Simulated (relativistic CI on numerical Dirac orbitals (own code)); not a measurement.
# Bk LVIII: q coefficients and field-shift factors

Computed by Dirac-Coulomb-Breit CI, separate exchange-only KLI orbitals for each configuration, derivatives by finite differences, unscaled Slater integrals, QED left out (own radial code, finite nucleus).

CI space (outside the closed core [Ar] 3d10 4s2): 4p⁶4d⁴, 4p⁶4d³4f, 4p⁵4d⁵, 4p⁶4d²4f², 4p⁶4d²5s². Levels of other configurations are missing.

With x = (α/α₀)² − 1 an excitation energy changes as ω = ω₀ + qx; K = 2q/ω₀ is the relative enhancement. Terms are leading LS components, so labels can repeat. The field-shift factor is F = δν/δ⟨r²⟩ for the transition from the lowest level.

Lowest level 4p⁶4d⁴ ³P0.

| Level | ω₀ (cm⁻¹) | q (cm⁻¹) | F (GHz/fm²) |
| --- | --- | --- | --- |
| 4p⁶4d⁴ ⁵D1 | 570057 | 638200 | 64.1 |
| 4p⁶4d⁴ ³F4 | 633547 | 634700 | 65.5 |
| 4p⁶4d⁴ ⁵D2 | 649386 | 643800 | 66.6 |
| 4p⁶4d⁴ ³F3 | 664162 | 641200 | 66.8 |
| 4p⁶4d⁴ ⁵D2 | 1180737 | 1.27e+06 | 129 |
| 4p⁶4d⁴ ⁵D0 | 1182673 | 1.276e+06 | 129 |
| 4p⁶4d⁴ ³H4 | 1201866 | 1.275e+06 | 130 |
| 4p⁶4d⁴ ⁵D3 | 1209021 | 1.277e+06 | 130 |
| 4p⁶4d⁴ ³H5 | 1230389 | 1.271e+06 | 130 |
| 4p⁶4d⁴ ¹I6 | 1248499 | 1.269e+06 | 131 |
| 4p⁶4d⁴ ³D1 | 1252803 | 1.28e+06 | 131 |
| 4p⁶4d⁴ ³F3 | 1265323 | 1.271e+06 | 131 |
| 4p⁶4d⁴ ³G4 | 1274243 | 1.274e+06 | 132 |

At this charge energies of transitions that change n are usually good to better than 1 %, and those within a shell (Δn = 0) to a few per cent.

Task: Which transition from the lowest level has the largest |K|?

Result: 4p⁶4d⁴ ⁵D1 at 570057 cm⁻¹, K = 2.24.
